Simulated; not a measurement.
The mean radii <r> (bohr) of the occupied orbitals of an atom or ion are listed with their occupations. Method: scalar-relativistic Kohn-Sham, exchange-only LDA, spin-polarised, spherical densities, point nucleus; computed with a radial shooting solver on a logarithmic mesh with Libxc functionals.

orbital  occ.      <r>
1s down     1  0.01100
1s up       1  0.01100
2s up       1  0.04620
2s down     1  0.04620
2p up       3  0.04522
2p down     3  0.04522
3s up       1   0.1200
3s down     1   0.1200
3p up       3   0.1279
3p down     3   0.1279
3d up       5   0.1173
3d down     5   0.1173
4s up       1   0.2567
4s down     1   0.2567
4p up       3   0.2837
4p down     3   0.2836
4d up       5   0.2928
4d down     5   0.2927
4f up       7   0.2803
4f down     7   0.2802
5s up       1   0.5124
5s down     1   0.5116
5p up       3   0.5849
5p down     3   0.5841
5d up       5   0.6615
5d down     5   0.6612
6s up       1    1.030
6s down     1    1.036
5f up       7   0.8007
5f down     2   0.8046
6p up       3    1.219
6p down     3    1.228

Name the element and its charge. Open shells, if any, are filled with parallel spins first.

Answer. Z = 105, dubnium, charge +10: Db10+ in [Rn] 5f9. The 1s radius gives Z: for a bare nucleus <r> = (2 gamma + 1)/(2Z) with gamma = sqrt(1 - (Z/c)^2), 0.01088 bohr for Z = 105, and screening makes it slightly larger (0.01100 here). The occupations add up to 95, and the charge is Z minus that.

Timing: the calculation behind this needed 0.37 s of wall time on one thread (processor not recorded).
